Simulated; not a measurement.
P2+, configuration [Ne] 3s2 3p1.

Method: scalar-relativistic Kohn-Sham, exchange-only r2SCAN, spin-polarised, spherical densities, finite nucleus; open shells are filled with parallel spins first; meta-GGA in the generalised Kohn-Sham scheme; Fermi nuclear charge, rms radius 3.1889 fm; computed with a radial shooting solver on a logarithmic mesh with Libxc functionals.

Energy parts (eV):
part                  energy
total              -9265.174
kinetic             9307.354
electron-nucleus  -21830.044
Hartree             3857.191
exchange            -599.675

Orbitals (lengths in bohr, moments of r in powers of bohr):
| orbital | occ. | eigenvalue (eV) | <r^2> | <r> |
|---|---|---|---|---|
| 1s up | 1 | -2120.561 | 0.01445 | 0.1036 |
| 1s down | 1 | -2120.358 | 0.01444 | 0.1036 |
| 2s up | 1 | -201.4721 | 0.3182 | 0.5167 |
| 2s down | 1 | -201.3146 | 0.3179 | 0.5167 |
| 2p up | 3 | -149.7054 | 0.2932 | 0.4836 |
| 2p down | 3 | -149.4271 | 0.2926 | 0.4833 |
| 3s up | 1 | -34.5550 | 3.560 | 1.764 |
| 3s down | 1 | -32.2908 | 3.572 | 1.765 |
| 3p up | 1 | -24.1543 | 4.512 | 1.975 |
| 3p down | 0 | -22.0075 | 4.542 | 1.980 |

The highest occupied level is 3p up at -24.154 eV. For comparison, the ionisation energy in NIST's Atomic Spectra Database is 30.203 eV (measured). In exact Kohn-Sham theory the highest level is minus the ionisation energy, but local and semilocal functionals leave it too shallow, through self-interaction and a potential that decays too fast; potentials with the right tail come closer. Summed over all electrons, <r^2> = 14.07 bohr^2, which gives a Langevin (diamagnetic) susceptibility term of -11.1 x 10^-6 cm^3/mol. Spin moment in Bohr magnetons: 1.

Run time: the calculation behind this needed 0.1 s of wall time on one thread (processor not recorded).
